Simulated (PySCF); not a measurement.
From one molecule to another.

First species: C₂H₁₀BN.
Structure used (PBE0-D3(BJ)/def2-SVP), in Å, numbered top down from 1:
```
atom  x, y, z in Å
C1    -1.634    0.200   -0.129
C2    -0.695   -0.657    0.718
B3     0.727    0.019    1.072
N4     1.517    0.289   -0.344
H5    -1.808    1.181    0.343
H6    -2.620   -0.266   -0.293
H7    -1.229    0.402   -1.139
H8    -0.560   -1.645    0.232
H9    -1.189   -0.888    1.678
H10    1.487   -0.706    1.709
H11    0.629    1.139    1.573
H12    1.689   -0.586   -0.842
H13    0.967    0.891   -0.958
H14    2.416    0.742   -0.181
```

Second species: [W(SH)(CO)5]-, C5HO5SW (charge -1 and singlet state).
Geometry (PBE0-D3(BJ)/def2-SVP, Å), atoms numbered from 1 in this order:
```
atom  x, y, z in Å
W1     0.0792    0.0599   -0.0847
S2     0.0446    0.0309    2.5406
H3    -1.0025   -0.8076    2.7079
C4     0.1215    0.0835   -2.0687
O5     0.1450    0.0939   -3.2335
C6     2.1317    0.0672    0.0103
O7     3.2823    0.0693    0.0620
C8    -1.9737    0.0576   -0.0376
O9    -3.1249    0.0552    0.0059
C10    0.0813    2.1130    0.0085
O11    0.0783    3.2630    0.0629
C12    0.0817   -1.9940   -0.0074
O13    0.0863   -3.1439    0.0558
```

Levels: PBE0/def2-SVPD for HOMO energy, LUMO energy, HOMO–LUMO gap and static isotropic polarisability; TDDFT PBE0/def2-SVPD for lowest singlet excitation; TDA PBE0/def2-SVPD for lowest triplet excitation (Tamm–Dancoff). Geometries: PBE0-D3(BJ)/def2-SVP. All species are isolated and taken at one optimised geometry (atoms past krypton carry core potentials, spin–orbit coupling is left out); the electronic structure was computed with PySCF and density fitting.

Dipoles, sizes and rotational constants follow the conformer. The torsions of the flexible species, by atom-mapped SMILES:
- `[CH3:1][CH2:2][BH2-:3][NH3+:4]`: C1–C2–B3–N4 -62°

Task: Which has the higher static isotropic polarisability?

Result: The second: 167.1 au against 55.7 au, a difference of 111.4 au.

Task: Which of the two has the higher T1 energy, and by how much?

Result: The first: 5.96 eV against 2.24 eV, a difference of 3.72 eV.

Task: Which of the two has the higher HOMO energy, and by how much?

Result: The second: -1.84 eV against -7.38 eV, a difference of 5.54 eV.

Task: Which has the higher HOMO–LUMO gap?

Result: The first: 7.18 eV against 3.69 eV, a difference of 3.49 eV.

Task: Which has the higher LUMO energy?

Result: The second: 1.85 eV against -0.20 eV, a difference of 2.05 eV.

Task: Which of the two has the higher S1 energy, and by how much?

Result: The first: 6.07 eV against 2.53 eV, a difference of 3.54 eV.

On the first: The principal polarisabilities are 52.2, 54.7 and 60.3 au; their mean is the isotropic value. The vertical singlet–triplet gap S1 − T1 is 0.11 eV (TDDFT singlet less Tamm–Dancoff triplet; S1: HOMO→LUMO, weight 0.56, beside HOMO−1→LUMO, weight 0.43; T1: HOMO→LUMO, weight 0.52, beside HOMO−1→LUMO, weight 0.46).

On the second: The vertical singlet–triplet gap S1 − T1 is 0.29 eV (TDDFT singlet less Tamm–Dancoff triplet; S1: HOMO→LUMO, weight 0.97; T1: HOMO→LUMO, weight 0.97). The 10 singlets span 2.53 to 3.96 eV, and their oscillator strengths add up to 0.02. Atoms past krypton carry effective core potentials; spin–orbit coupling is left out. The geometry's basis has no diffuse functions, a weakness for an anion.

Timing: of two timed runs behind this (TDDFT PBE0/def2-SVPD; inputs of 13 to 14 atoms), the shorter needed 62 s of wall time and the longer 3.3 min, on one thread of Intel Xeon at 2.7 GHz (where recorded). Some hosts were shared, so the times are rough.
